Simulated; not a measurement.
Species: Dy IV. Configuration: [Xe] 4f9 (the NIST ground configuration). Calculated with a radial shooting solver on a logarithmic mesh with Libxc functionals: scalar-relativistic Kohn-Sham, PBE, spin-polarised, spherical densities, finite nucleus; open shells are filled with parallel spins first (spin-orbit coupling, left out, can overturn this in heavy ions); Fermi nuclear charge, rms radius 5.2218 fm.

Unscreened Slater integrals over Kohn-Sham orbitals (eV). They are taken over the spin-up orbitals.

integral,value
"F0(4f,4f)",31.802
"F2(4f,4f)",14.987
"F4(4f,4f)",9.3767
"F6(4f,4f)",6.7383
"F0(4f,5p)",20.005
"F2(4f,5p)",6.8768
"G2(4f,5p)",3.5518
"G4(4f,5p)",2.7500
"F0(4f,5s)",22.426
"G3(4f,5s)",4.1726
"F0(5p,5p)",16.670
"F2(5p,5p)",9.0049
"F0(5p,5s)",17.807
"G1(5p,5s)",11.922
"F0(5s,5s)",19.290

Derived for the open shells (J is the average intra-shell exchange parameter used in DFT+U). 4f: F4/F2 = 0.626, F6/F2 = 0.450, J = (286 F2 + 195 F4 + 250 F6)/6435 = 1.212 eV.

The calculation behind this took 0.25 s of wall time on one thread (processor not recorded).
